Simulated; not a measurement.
Species: C5H5NO, SMILES `O=C1C=CN=CC1` (charge 0, multiplicity 1).

Question: Give a relaxed geometry from B3LYP-D3(BJ)/def2-SVP.

Answer: the end point of this relaxation (outside a Z-matrix the atoms follow the SMILES, hydrogens last).
Cartesian coordinates (Å) in one orientation:
```xyz
12

O     -0.723     2.303    -0.397
C     -0.297     1.183    -0.194
C      1.121     0.882     0.046
C      1.531    -0.390     0.267
N      0.702    -1.521     0.294
C     -0.552    -1.349     0.095
C     -1.220    -0.034    -0.168
H      1.823     1.719     0.038
H      2.589    -0.607     0.444
H     -1.195    -2.243     0.118
H     -2.011     0.138     0.585
H     -1.769    -0.081    -1.127
```
